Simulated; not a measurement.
`[CH3][Zn][Br]` + NH₃ → `[NH2][Zn][Br]` + CH₄ at 400 K and 1 bar (ligand exchange at a Zn–C bond).

Computed with an electronic-structure code on PBE0-D4/def2-TZVP structures; ΔE is electronic, products minus reactants. CCSD(T)/CBS adds triple-zeta CCSD(T) − MP2 to the extrapolated MP2 energy (def2 sets, frozen cores). This one scheme is used for every species. For Br outer-core shells are correlated without core-valence functions, which leaves a few kJ/mol of doubt a bond. Scalar relativity is left out up to krypton. Each species was taken in one conformer, which may not be the lowest.

| species | CCSD(T)/CBS energy (Eh) | H − E (kJ/mol) | S (J/(mol·K)) |
| --- | --- | --- | --- |
| `[CH3][Zn][Br]` | -4391.61974 | 118.9 | 324.4 |
| NH₃ | -56.50880 | 104.2 | 203.1 |
| `[NH2][Zn][Br]` | -4407.67573 | 90.3 | 329.2 |
| CH₄ | -40.46206 | 131.3 | 197.2 |

H − E and S are ideal-gas, rigid-rotor, harmonic terms from PBE0-D4/def2-TZVP, for one conformer and one mirror image of each species. 1 Eh = 2625.50 kJ/mol, R = 8.31446 J/(mol·K).

Question: By hand: ΔE, ΔH, ΔS and ΔG.

Answer: ΔE = (-4407.67573) + (-40.46206) − (-4391.61974) − (-56.50880) = -0.00925 Eh = -24.3 kJ/mol. Δ(H − E) = 90.3 + 131.3 − 118.9 − 104.2 = -1.5, so ΔH = -25.8 kJ/mol. ΔS = 329.2 + 197.2 − 324.4 − 203.1 = -1.1 J/(mol·K). ΔG = -25.8 − 400 × (-1.1)/1000 = -25.4 kJ/mol.

Question: By hand: the equilibrium constant, and the temperature at which ΔG would vanish if ΔH and ΔS stayed fixed.

Answer: log₁₀ K = −ΔG/(RT ln 10) = 3.3. ΔG = 0 at ΔH/ΔS = 23455 K, far beyond where these terms or the molecules hold.

The number of gas molecules stays the same, so ΔS is small and ΔH decides. A doubt of 5 kJ/mol in ΔE shifts log₁₀ K by 0.7 here. Other conformers and mirror images would add mixing entropy, several J/(mol·K) or more a flexible species. These are equilibria of isolated gas molecules and say nothing of rates. Largest T1 diagnostic: 0.012 (customary marks: 0.02 for closed shells, 0.045 for open ones).

Wall-clock times of runs on species here (4 to 6 atoms): PBE0-D4/def2-TZVP relaxation (4 runs), 0.85 to 26 s each; PBE0-D4/def2-TZVP vibrational analysis (4 runs), 1.7 to 88 s each. They ran on 2 to 4 threads of AMD EPYC 7R13 or Arm Neoverse V1 (where recorded). Some hosts were shared, and the program was a development build.
